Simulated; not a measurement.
A nudged elastic band was laid between two geometries of BCl2H + FH (6 atoms, charge 0, multiplicity 1).

All numbers below come from RKS PBE0-D4/def2-SVP.

| Item | Value |
| --- | --- |
| movable images | 9 |
| climbing image | yes |
| spring | 5.0 eV/Å² |
| optimiser | quadratic models (default) |
| start path | through a guess of the saddle point |
| force threshold | 0.05 eV/Å |
| iteration limit | 60 |
| end points | relaxed |

First end point:

```xyz
6
Properties=species:S:1:pos:R:3
B -0.004 0.320 -0.093
H -0.005 0.635 1.067
Cl 1.509 0.231 -0.954
Cl -1.518 0.180 -0.945
F 0.040 -1.995 0.860
H 0.083 -1.773 1.756
```

Last end point:

```xyz
6
Properties=species:S:1:pos:R:3
B 0.010 -0.594 -0.698
H 0.027 0.184 2.308
Cl 1.515 0.232 -1.001
Cl -1.525 0.185 -0.966
F 0.034 -1.833 -0.268
H 0.044 -0.577 2.315
```

What changes between the two ends?

Bonds broken: B1–H2, F5–H6. Bonds formed: B1–F5, H2–H6. BCl2H + FH becomes BCl2F + H2.

What energy profile does the band end with?

It converged. The highest image is number 4 of 0 to 10, 64.5 kJ/mol above the first end and 183.6 kJ/mol above the last; the last end lies 119.1 kJ/mol below the first. A vibrational analysis at the climbing image gives one clearly imaginary mode, 1155i cm⁻¹: a first-order saddle point. The orbitals stay closed-shell, which can raise the energy where a bond breaks towards radicals; this wasn't checked here.

| image | path coordinate (Å) | energy (kJ/mol) | B1–H2 (Å) | F5–H6 (Å) | B1–F5 (Å) |
| --- | --- | --- | --- | --- | --- |
| 0 | 0.00 | 0.0 | 1.20 | 0.92 | 2.50 |
| 1 | 0.35 | 1.2 | 1.20 | 0.92 | 2.43 |
| 2 | 0.69 | 8.0 | 1.21 | 0.93 | 2.19 |
| 3 | 1.04 | 31.2 | 1.24 | 0.96 | 1.87 |
| 4 | 1.39 | 64.5 | 1.32 | 1.15 | 1.61 |
| 5 | 1.74 | 0.8 | 1.50 | 1.49 | 1.43 |
| 6 | 2.09 | -69.8 | 1.81 | 1.85 | 1.34 |
| 7 | 2.45 | -101.4 | 2.16 | 2.16 | 1.32 |
| 8 | 2.80 | -114.0 | 2.49 | 2.45 | 1.31 |
| 9 | 3.15 | -118.2 | 2.83 | 2.75 | 1.31 |
| 10 | 3.50 | -119.1 | 3.10 | 2.87 | 1.31 |

What is the geometry of the highest image?


```xyz
6
Properties=species:S:1:pos:R:3
B 0.013 -0.233 0.025
H 0.015 0.190 1.280
Cl 1.534 0.159 -0.777
Cl -1.532 0.107 -0.755
F 0.042 -1.741 0.578
H 0.033 -0.885 1.340
```

What are the harmonic wavenumbers there?

1155i, 250, 265, 378, 702, 707, 880, 942, 1165, 1401, 2048, 2259 cm⁻¹.

Time of the run: 9.3 min on 1 thread of Arm Neoverse V1 (shared host), peak memory 0.14 GiB.
